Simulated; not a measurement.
Consider the redistribution: `[CH3][Sb]([CH3])[OH]` + `B[Si](O)(O)F` → `[BH2][Sb]([CH3])[CH3]` + `O[Si](O)(O)F`.

Isolated molecules relaxed with PBE0-D4/def2-TZVP; ΔE leaves out vibrations. CCSD(T)/CBS is the MP2 limit (def2-TZVPP, def2-QZVPP) plus CCSD(T) − MP2 in def2-TZVPP, frozen cores. DFT in def2-TZVPP. B3LYP here is the variant with VWN-RPA as its local correlation; programs differ in this. def2 core potentials past Kr. For Sb outer-core shells are correlated without core-valence functions, which leaves a few kJ/mol of doubt a bond. One conformer a species, not always the lowest.

`[CH3][Sb]([CH3])[OH]`:

Cartesian coordinates in Å:
```
C 1.391 0.563 0.697
Sb -0.714 0.819 0.386
C -0.711 -0.247 -1.474
O -1.190 -0.785 1.446
H 1.951 1.082 -0.084
H 1.612 -0.505 0.660
H 1.681 0.962 1.669
H -1.728 -0.352 -1.851
H -0.109 0.288 -2.211
H -0.283 -1.235 -1.297
H -1.901 -0.590 2.061
```

`B[Si](O)(O)F`:

```xyz
9

B    -0.923    0.695    1.157
Si    0.056   -0.286   -0.291
O     1.691   -0.211   -0.205
O    -0.354    0.276   -1.761
F    -0.366   -1.827   -0.138
H    -1.888    1.363    0.938
H    -0.556    0.609    2.292
H     2.127   -0.676    0.511
H     0.213    0.056   -2.502
```

`[BH2][Sb]([CH3])[CH3]`:

```xyz
12

B    -2.057    0.151    0.315
Sb   -0.079   -0.615    0.867
C     0.571   -1.394   -1.040
C     1.055    1.222    0.863
H    -2.481    1.147    0.824
H    -2.784   -0.502   -0.374
H     0.592   -0.605   -1.791
H     1.566   -1.823   -0.929
H    -0.122   -2.175   -1.352
H     1.014    1.698   -0.116
H     2.090    1.002    1.121
H     0.634    1.893    1.612
```

`O[Si](O)(O)F`:

```xyz
8

O    -0.077   -1.410   -0.730
Si    0.055   -0.015    0.081
O     0.765    1.100   -0.854
O    -1.411    0.499    0.535
F     0.950   -0.251    1.379
H    -0.461   -2.165   -0.282
H     1.653    0.933   -1.171
H    -1.475    1.308    1.042
```

Problem. Is it downhill or uphill in electronic energy at CCSD(T)/CBS, and by how much? (Best estimate.)

Solution. Computed: Downhill: ΔE = -129.4 kJ/mol.

Problem. What do these levels give: r2SCAN-D4, ωB97M-V, PBE, B3LYP, HF/def2-TZVPP, CCSD/def2-TZVPP? (Best estimate.)

Solution. The program gave: r2SCAN-D4 -130.1, ωB97M-V -128.5, PBE -116.5, B3LYP -121.4, HF/def2-TZVPP -140.5, CCSD/def2-TZVPP -137.1 kJ/mol.

Largest T1 diagnostic among the species: 0.014.

From PBE to PBE0 (25 % exact exchange), in def2-TZVPP and without D4, ΔE moves by −12.5 kJ/mol.

Wall times of runs on species here (8 to 12 atoms): PBE0-D4/def2-TZVPP single point (4 runs), 2.1 to 3.6 s each on 2 to 4 threads; r2SCAN-D4/def2-TZVPP single point (4 runs), 3.8 to 6 s each on 2 to 4 threads; wB97M-V/def2-TZVPP single point (4 runs), 8.5 to 14 s each on 2 to 4 threads; MP2/def2-QZVPP single point (4 runs), 16 to 23 s each on 2 to 4 threads; PBE0-D4/def2-TZVP vibrational analysis (2 runs), 1.8 to 2.1 min each on 2 threads; CCSD(T)/def2-TZVPP single point (4 runs), 1.8 to 3.3 min each on 2 to 4 threads. They ran on AMD EPYC 7R43 or Arm Neoverse V2 (where recorded). Some hosts were shared with other jobs. The program was a development build.
